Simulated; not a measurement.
Reactions of `[OH][Zr]([OH])([OH])[F]`.

Calculated with an electronic-structure code (gas phase, PBE0-D4/def2-TZVP geometries, no zero-point term in ΔE). CCSD(T)/CBS adds triple-zeta CCSD(T) − MP2 to the extrapolated MP2 energy (def2 sets, frozen cores). This one scheme is used for every species. DFT in def2-TZVPP. Elements past krypton have def2 core potentials. For Br, I, Se, Zr outer-core shells are correlated without core-valence functions, which leaves a few kJ/mol of doubt a bond. Scalar relativity is left out up to krypton. Each species was taken in one conformer, which may not be the lowest. Close contacts that the SMILES don't draw, and that count in the energies: I···B 2.62 Å in `B[SiH](F)I`; H···Si 1.63 Å in `O[SiH]1C[SiH2]1`.

```tsv
reaction	PBE0-D4 (kcal/mol)	ωB97X-V (kcal/mol)	CCSD(T)/CBS(def2) (kcal/mol)
`[OH][Zr]([OH])([OH])[F]` + `O[SiH2][SiH2]S` → `[OH][Zr]([OH])([F])[SH]` + `O[SiH2][SiH2]O`	3.5	3.3	2.8
`[OH][Zr]([OH])([OH])[F]` + `B[SiH](F)I` → `[OH][Zr]([OH])([F])[I]` + `B[SiH](O)F`	-5.4	-9.2	-8.1
`[OH][Zr]([OH])([OH])[F]` + `Ic1ccccc1` → `[OH][Zr]([OH])([F])[I]` + `Oc1ccccc1`	-7.1	-5.0	-2.0
`[OH][Zr]([OH])([OH])[F]` + HBr → `[OH][Zr]([OH])([OH])[Br]` + H–F	1.0	3.8	0.4
`[OH][Zr]([OH])([OH])[F]` + `FC1=NCN1` → `[OH][Zr]([OH])([F])[F]` + `OC1=NCN1`	-20.4	-20.2	-19.2
`[OH][Zr]([OH])([OH])[F]` + `ClBBr` → `[OH][Zr]([OH])([OH])[Cl]` + `FBBr`	-10.2	-9.8	-10.4
`[OH][Zr]([OH])([OH])[F]` + `[SeH][SiH]1C[SiH2]1` → `[OH][Zr]([OH])([F])[SeH]` + `O[SiH]1C[SiH2]1`	7.6	9.7	7.2
```

Largest T1 diagnostic: 0.017, for `[OH][Zr]([OH])([F])[SH]`.

Wall-clock times of runs on species here (2 to 13 atoms): PBE0-D4/def2-TZVPP single point (21 runs), 0.15 to 12 s each on 2 to 4 threads, plus one NVIDIA H100 GPU for 2 of the runs; PBE0-D4/def2-TZVP vibrational analysis (19 runs), 1.2 s to 4 min each on 2 to 4 threads, plus one NVIDIA H100 GPU for 2 of the runs. They ran on various AMD EPYC and Arm Neoverse processors (where recorded). Some hosts and some GPUs were shared, so the times are rough. The program was a development build.
